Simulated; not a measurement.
Single points on (LiMe)2 ring (C2H6Li2).

```yaml
crystal:
  periodic: [false, false, false]
  atoms:
    - {symbol: Li, position_ang: [0.901414, 0.248555, 0.532402]}
    - {symbol: C, position_ang: [0.319915, 1.324967, -1.163464]}
    - {symbol: Li, position_ang: [-0.878794, -0.276102, -0.558238]}
    - {symbol: C, position_ang: [-0.316206, -1.328256, 1.159891]}
    - {symbol: H, position_ang: [-0.595738, 1.829370, -1.519214]}
    - {symbol: H, position_ang: [0.870429, 1.081721, -2.084847]}
    - {symbol: H, position_ang: [0.887270, 2.168092, -0.730424]}
    - {symbol: H, position_ang: [-0.843409, -1.030107, 2.079425]}
    - {symbol: H, position_ang: [-0.926770, -2.159068, 0.763985]}
    - {symbol: H, position_ang: [0.581890, -1.859162, 1.520464]}
basis:
  gaussian: {orbitals: def2-TZVP, initial_orbitals: start.molden}
hamiltonian: {xc: {name: PBE-QIDH}}
scf: {omitted_lower_state_checks: [starts]}
```

The file start.molden holds the orbitals of an earlier run on this structure, at another level or in another basis.

```sh
$ dft run in.yaml --threads 4 --pin off --events-out ev --progress --plain --max-ram 3916MiB
```

It prints (some lines left out):

```
Functional definition: PBE-QIDH
992 factors; integrals over basis functions are off by at most 1.1e-3 eV
mean field evaluation 1: about -2573.1067 eV, gradient 1.1e1 eV
mean field evaluation 2: about -2573.2235 eV, gradient 1.2e-1 eV
mean field evaluation 4: about -2573.2266 eV, gradient 1.4e-4 eV
mean field -2573.22655294 eV, -94.5643316249 hartree, gradient 1.3e-6 eV, S^2 0.000000; 0 other end points of the search recorded, 0 dependent functions left out
2 core orbitals not correlated: weight in the atoms' cores, before any rotation towards them, 1.000 or more for the frozen orbitals, at most 0.000 for the correlated occupied ones
reference -2573.22656780 eV, -94.5643321711 hartree; 10, 10 occupied and 114, 114 virtual orbitals, 992 factors
second order -13.92100396 eV of doubles, -0.00000000 eV of singles
Total energy: -2577.86690246 eV, -94.7348613243 hartree
Checks for a lower state left out: starts
```

Hardware: 4 threads of Arm Neoverse V1 on a shared host. Wall time 1.6 s.

The first input with `correlation: {method: mp2}`, `output: {orbitals: {seedname: orbitals}}` and without the key `hamiltonian` (abridged; 1.4 s):

```
Functional definition: HF
mean field -2561.63848478 eV, -94.1384779749 hartree, gradient 1.5e-6 eV, S^2 0.000000
2 core orbitals not correlated: weight in the atoms' cores, before any rotation towards them, 1.000 or more for the frozen orbitals, at most 0.000 for the correlated occupied ones
second order -12.46700036 eV of doubles, -0.00000000 eV of singles
Total energy: -2574.10548514 eV, -94.5966317875 hartree
Checks for a lower state left out: starts
```

The first input with `gaussian: {orbitals: STO-3G}`, `hamiltonian: {xc: hf}`, `output: {orbitals: {seedname: orbitals}}` (abridged; 0.1 s):

```
Functional definition: HF
mean field -2528.04845227 eV, -92.9040670482 hartree, gradient 1.3e-5 eV, S^2 0.000000
Total energy: -2528.04845227 eV, -92.9040670482 hartree
Checks for a lower state left out: starts
```

As the first input, with `hamiltonian: {xc: {name: B97M-V}}`, `output: {orbitals: {seedname: orbitals}}` (abridged; 3.9 s):

```
Functional definition: B97M-V
mean field -2583.46492766 eV, -94.9405849562 hartree, gradient 1.3e-5 eV, S^2 0.000000
Total energy: -2583.46501171 eV, -94.9405880448 hartree
Checks for a lower state left out: starts
```

First input, but with `hamiltonian: {xc: hse06, dispersion: d4}`, `output: {orbitals: {seedname: orbitals}}` (abridged; 1.4 s):

```
Functional definition: HSE06
mean field -2577.92314466 eV, -94.7369281872 hartree, gradient 1.4e-5 eV, S^2 0.000000
Total energy: -2578.01632492 eV, -94.7403524986 hartree
Checks for a lower state left out: starts
```

The first input with `hamiltonian: {xc: r2scan, dispersion: d4}`, `output: {orbitals: {seedname: orbitals}}` (abridged; 1.6 s):

```
Functional definition: r2SCAN
mean field -2580.25680158 eV, -94.8226884973 hartree, gradient 1.7e-5 eV, S^2 0.000000
Total energy: -2580.28711665 eV, -94.8238025554 hartree
Checks for a lower state left out: starts
```

As the first input, with `hamiltonian: {xc: pbe0, dispersion: d4}`, `output: {orbitals: {seedname: orbitals}}` and without the key `scf` (abridged; 1.2 s):

```
Functional definition: PBE0
mean field evaluation 16: about -2578.1282 eV, gradient 4.5e-5 eV
mean field -2578.12818778 eV, -94.7444633827 hartree, gradient 5.0e-5 eV, S^2 0.000000; 1 other end points of the search recorded, 0 dependent functions left out
Total energy: -2578.22837300 eV, -94.7481451218 hartree
```

Geometry: PBE0-D4/def2-TZVP.

HSE06 is defined as in plane-wave codes, on full-range PBE exchange. Correlated methods freeze 2 core orbitals; core or outer-core shells of Li are correlated, in sets that lack core-valence functions.
